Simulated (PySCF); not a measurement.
Br$_{4}$Zr, charge +1, doublet (typed; the unrestricted solution is spin-contaminated), at a GFN2-xTB geometry (such geometries of metal compounds can be far from the true shape) (the multiplicity is a formal guess) (core potentials on Zr). Base run: PySCF with DF-HF/def2-SVP.

Here is a job for PySCF.
```python
from pyscf import gto, scf

mol = gto.M(
    atom='''
Zr    0.000000   -0.000000   -0.000000
Br    1.969416   -0.536613   -1.448189
Br    0.758772    0.285560    2.367811
Br   -1.067529    2.119358   -0.795304
Br   -1.660659   -1.868305   -0.124318
''',
    basis='def2-svp',
    ecp={'Zr': 'def2-svp'},
    charge=1,
    spin=1,
    verbose=4,
)

mf = scf.UHF(mol)
mf = mf.density_fit(auxbasis='def2-universal-jkfit')
mf.kernel()
mf.analyze()
```

The base run was repeated with changes; each row names its change, and settings that it needs were set with it.

| change | ΔE vs base (eV) | <S^2> | SCF cycles | outcome |
|---|---|---|---|---|
| base | 0.00 | 0.867 | 37 | converged |
| charge = 2; multiplicity = 3 | - | - | 50 | not converged |
| charge = 1; multiplicity = 6 | 10.11 | 8.850 | 11 | converged |
| charge = 3; multiplicity = 2 | - | - | 50 | not converged |
| charge = 2; multiplicity = 3; reference = restricted open-shell | 15.01 | 2.000 | 49 | converged |
| charge = 2; multiplicity = 1 | ? | 0.000 | 37 | converged |
| charge = 1; multiplicity = 4 | - | - | 50 | not converged |
| reference = restricted open-shell | ? | 0.750 | 24 | converged |
| charge = 3; multiplicity = 2; reference = restricted open-shell | 36.25 | 0.750 | 34 | converged |
| charge = 0; multiplicity = 1 | -10.88 | 0.000 | 10 | converged |

Complete the blanks.


- charge = 2; multiplicity = 1, ΔE vs base (eV): 17.48
- reference = restricted open-shell, ΔE vs base (eV): 0.34

Open shells are given as the SCF converged; they aren't shown to be the lowest states, and a large step between rows can be another state.

All states are at the same geometry, so the differences are vertical. Another spin state of an ion may lie lower. Anions depend strongly on diffuse functions, and one that lies above the neutral species isn't bound at this level. A row whose <S^2> is well above S(S+1) is a mixture of spin states.
